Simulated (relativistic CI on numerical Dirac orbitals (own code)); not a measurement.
**Level scheme of Cn LXVI**

Method of calculation: Dirac-Coulomb-Breit CI, KLI orbitals optimised for each configuration, model QED, unscaled Slater integrals (own radial code, finite nucleus).

Configuration list (outside the closed core [Ar] 3d10): 4s2.4p6.4d10.4f, 4s2.4p6.4d9.4f2, 4s2.4p5.4d10.4f2, 4s2.4p6.4d10.5s, 4s2.4p4.4d10.4f3, 4s2.4p6.4d10.5p, 4s.4p6.4d10.4f2, 4s2.4p6.4d9.4f.5s, 4s2.4p6.4d8.4f2.5s, 4s2.4p6.4d10.5d, 4s2.4p6.4d9.5s2, 4s2.4p6.4d9.4f.5p, 4s2.4p6.4d10.5f, 4s2.4p6.4d9.5s.5p, 4p6.4d10.4f3, 4s2.4p6.4d10.5g. Levels of other configurations are missing.

The lowest level is 4s2.4p6.4d10.4f 2F°_5/2, with 100 % of that term; Hund's rules for 4s2.4p6.4d10.4f give 2F° with J = 5/2, in agreement.

```tsv
No.	Configuration	Term	J	E (10³ cm⁻¹)	%	Next component (%)	Lifetime (s)
1	4s2.4p6.4d10.4f	2F°	5/2	0.0	100		
2	4s2.4p6.4d10.4f	2F°	7/2	376.8	100		1.64e-06
3	4s2.4p6.4d9.4f2	4F	5/2	3104.5	33	32 4G	5.03e-10
4	4s2.4p6.4d9.4f2	4F	3/2	3110.6	83	14 2D	8.11e-11
5	4s2.4p6.4d9.4f2	4G	7/2	3143.2	33	24 2F	9.58e-11
6	4s2.4p6.4d9.4f2	2K	13/2	3157.3	45	30 4K	
7	4s2.4p6.4d9.4f2	4H	9/2	3180.9	30	24 2G	1.61e-08
8	4s2.4p6.4d9.4f2	4I	11/2	3198.8	30	30 2I	
9	4s2.4p6.4d9.4f2	2D	5/2	3199.3	25	23 4F	2.18e-10
10	4s2.4p6.4d9.4f2	4G	7/2	3239.2	29	25 2F	1.19e-08
11	4s2.4p6.4d9.4f2	4D	3/2	3240.3	32	20 2P	1.26e-06
12	4s2.4p6.4d9.4f2	4P	1/2	3268.0	52	19 4D	
13	4s2.4p6.4d9.4f2	2H	9/2	3273.1	30	27 2G	1.80e-08
14	4s2.4p6.4d9.4f2	2D	5/2	3398.8	33	19 4D	1.23e-09
15	4s2.4p6.4d9.4f2	4F	7/2	3466.0	40	24 4D	1.30e-07
16	4s2.4p6.4d9.4f2	4K	15/2	3498.2	69	25 2K	1.20e-06
17	4s2.4p6.4d9.4f2	4G	9/2	3503.2	40	39 4F	5.67e-11
18	4s2.4p6.4d9.4f2	4F	5/2	3509.0	48	36 2F	4.07e-11
19	4s2.4p6.4d9.4f2	4H	11/2	3525.0	51	29 4G	1.65e-06
20	4s2.4p6.4d9.4f2	2G	7/2	3532.9	39	31 4D	7.84e-11
21	4s2.4p6.4d9.4f2	4H	13/2	3538.0	36	34 2I	2.62e-06
22	4s2.4p6.4d9.4f2	2H	9/2	3558.2	46	31 2G	2.09e-09
23	4s2.4p6.4d9.4f2	2L	17/2	3561.9	76	24 4K	6.43e-04
24	4s2.4p6.4d9.4f2	4D	5/2	3564.5	32	31 2F	2.23e-10
25	4s2.4p6.4d9.4f2	4I	13/2	3567.1	41	27 2K	1.12e-06
26	4s2.4p6.4d9.4f2	2H	11/2	3574.0	36	27 2I	1.76e-06
27	4s2.4p6.4d9.4f2	2D	3/2	3575.5	54	18 2P	1.56e-10
28	4s2.4p6.4d9.4f2	4G	9/2	3576.3	53	21 2H	4.54e-09
29	4s2.4p6.4d9.4f2	2G	7/2	3577.6	26	25 4F	1.57e-10
30	4s2.4p6.4d9.4f2	4D	1/2	3591.8	45	44 2P	6.67e-07
```

Energies count from the lowest computed level; ° marks odd parity; lifetimes are radiative, by E1, M1, E2, M2 decay to levels of this space only; some are left blank where a channel outside the calculation adds to the decay or the decay crosses a small, uncertain gap.

The mean weight of the leading LS term, summed over parents, in these 30 levels is 46 %, and that of the leading jj configuration (from the same eigenvectors) 99 %, so jj coupling describes them better and the LS labels are nominal.

At this charge energies of transitions that change n are usually good to better than 1 %, and those within a shell (Δn = 0) to a few per cent.

LS names give the leading component of a level, which can be under half, so a name can repeat, a term be missing and a line seem to break the LS rules.

Run time: the calculation behind this took 1.1 s on one thread (processor not recorded).
